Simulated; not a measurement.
Reactions of C9H17HfNO, SMILES `C[O][Hf]1234([CH3])([N](C)C)[CH]5[CH]1[CH]2[CH]3[CH]54`.

Isolated molecules relaxed with PBE0-D4/def2-TZVP; ΔE leaves out vibrations. CCSD(T)/CBS is the MP2 limit (def2-TZVPP, def2-QZVPP) plus CCSD(T) − MP2 in def2-TZVPP, frozen cores. This one scheme is used for every species. DFT in def2-TZVPP. def2 core potentials past Kr. For Hf outer-core shells are correlated without core-valence functions, which leaves a few kJ/mol of doubt a bond. Each species was taken in one conformer, which may not be the lowest. Close contacts that the SMILES don't draw, and that count in the energies: H···Hf 2.67 Å in `C[O][Hf]1234([F])([N](C)C)[C@H]5[C@@H]1[C@@H]2[C@@H]3[C@H]54`.

```
                                                                                                                                          reaction  r2SCAN-D4 (kJ/mol)  CCSD(T)/CBS(def2) (kJ/mol)
   `C[O][Hf]1234([CH3])([N](C)C)[C@H]5[C@@H]1[C@@H]2[C@@H]3[C@H]54` + NH₃ → `C[O][Hf]1234([NH2])([N](C)C)[C@H]5[C@@H]1[C@@H]2[C@@H]3[C@H]54` + CH₄                -101                         -96
`C[O][Hf]1234([CH3])([N](C)C)[C@H]5[C@@H]1[C@@H]2[C@@H]3[C@H]54` + CH₄ → `C[N](C)[Hf]1234([CH3])([CH3])[C@H]5[C@@H]1[C@@H]2[C@@H]3[C@H]54` + CH₃OH                 204                         200
     `C[O][Hf]1234([CH3])([N](C)C)[C@H]5[C@@H]1[C@@H]2[C@@H]3[C@H]54` + H–F → `C[O][Hf]1234([F])([N](C)C)[C@H]5[C@@H]1[C@@H]2[C@@H]3[C@H]54` + CH₄                -234                        -214
    `C[O][Hf]1234([CH3])([N](C)C)[C@H]5[C@@H]1[C@@H]2[C@@H]3[C@H]54` + H₂O → `C[O][Hf]1234([OH])([N](C)C)[C@H]5[C@@H]1[C@@H]2[C@@H]3[C@H]54` + CH₄                -164                        -152
    `C[O][Hf]1234([CH3])([N](C)C)[C@H]5[C@@H]1[C@@H]2[C@@H]3[C@H]54` + HCl → `C[O][Hf]1234([Cl])([N](C)C)[C@H]5[C@@H]1[C@@H]2[C@@H]3[C@H]54` + CH₄                -225                        -216
```

Largest T1 diagnostic: 0.014, for `C[O][Hf]1234([OH])([N](C)C)[C@H]5[C@@H]1[C@@H]2[C@@H]3[C@H]54`.

Wall times of runs on species here (2 to 29 atoms): PBE0-D4/def2-TZVP vibrational analysis (6 runs), 0.8 to 29 s each on 2 threads; r2SCAN-D4/def2-TZVPP single point (12 runs), 0.45 to 12 s each on 2 to 11 threads, plus one NVIDIA H100 GPU for 6 of the runs; MP2/def2-QZVPP single point (6 runs), 7 to 15 s each on one NVIDIA H100 GPU, with 11 threads; CCSD(T)/def2-TZVPP single point (12 runs), 0.25 s to 3.2 min each on 2 to 11 threads, plus one NVIDIA H100 GPU for 6 of the runs. The processor was AMD EPYC 7R13 (where recorded). Some hosts were shared, so the times are rough. The program was a development build.
